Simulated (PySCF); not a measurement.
## A survey of ³¹P NMR shifts

[PySCF 2.14.0 with density-fitted response routines: PBE0/pcSseg-1 with gauge-including orbitals; GFN2-xTB structure; one computed conformer; fast rotation and ring inversion assumed for equivalent nuclei; non-relativistic Hamiltonian; isolated molecule]

Shieldings were converted by a linear fit to measured shifts: ³¹P (scatter 18.1 ppm rms vs H3PO4, solution or neat liquid). A few per cent of atoms miss by over 2 rms, more outside the fitted compound classes.

(1) Give the ³¹P shifts of `C[P@@H](=O)c1ccc(Cl)cc1`, `C=C(C)[P@@](=O)(CC)C(F)(F)F`.

(2) Order these by ³¹P shift, lowest first.
A. CC#C[Si@H](P)[Si](F)(F)F
B. O=[P@@H]1CCCC[C@@H]1C(F)(F)F
C. C/C=C\[P@](=O)(CC)C(F)(F)F
D. COC(=O)c1cpcpc1

Answers

(1) 
| compound | environment | δ (ppm) |
| --- | --- | --- |
| C[P@@H](=O)c1ccc(Cl)cc1 | phosphorus bonded to 2 C, O, H | -7.1 |
| C=C(C)[P@@](=O)(CC)C(F)(F)F | phosphorus bonded to 3 C, O | 17.1 |

(2) A (-222.3 ppm, phosphorus bonded to Si, 2 H), B (-12.2 ppm, phosphorus bonded to 2 C, O, H, in a 6-membered ring), C (12.8 ppm, phosphorus bonded to 3 C, O), D (228.7 ppm, phosphorus bonded to 2 C, in a 6-membered ring).

Timing: 6 timed runs behind this (PBE0/pcSseg-1 NMR shielding; inputs of 15 to 21 atoms) took 49 s to 2.4 min of wall time each (median 69 s), on one thread of various Arm Neoverse processors (where recorded). Some hosts were shared, so the times are rough.
